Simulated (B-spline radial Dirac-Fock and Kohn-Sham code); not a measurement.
**What relativity does to the binding energies of Cf⁴⁹⁺**

System: the Cf⁴⁹⁺ ion, configuration 1s2 2s2 2p6 3s2 3p6 3d10 4s2 4p6 4d10 4f3.

Both columns are ΔSCF binding energies of the configuration average from a radial finite-basis atomic code: non-relativistic Hartree-Fock with a point nucleus, and Dirac-Fock with a finite nucleus and the Coulomb interaction alone, averaged over the two j levels with weights 2j+1.

| shell | Hartree-Fock (eV) | Dirac-Fock (eV) | shift (eV) | shift (%) |
| --- | --- | --- | --- | --- |
| 1s | 117484.9 | 138195.6 | +20710.73 | +17.63 |
| 2s | 22676.6 | 28483.6 | +5806.97 | +25.61 |
| 2p | 22030.5 | 24064.3 | +2033.85 | +9.23 |
| 3s | 7530.3 | 9084.8 | +1554.49 | +20.64 |
| 3p | 7216.9 | 7834.4 | +617.49 | +8.56 |
| 3d | 6642.5 | 6639.0 | -3.46 | -0.05 |
| 4s | 3389.6 | 3900.2 | +510.60 | +15.06 |
| 4p | 3239.6 | 3451.9 | +212.31 | +6.55 |
| 4d | 2965.1 | 2982.5 | +17.32 | +0.58 |
| 4f | 2634.1 | 2603.9 | -30.17 | -1.15 |

Relativity binds 1s, 2s, 2p, 3s, 3p, 4s, 4p, 4d more strongly, among those listed most of all 2s in relative terms, and 3d, 4f more weakly, because the contracted s and p shells screen the nucleus better.

Values without a named source are computed, but for edge energies of neutral atoms, which are taken from tables.
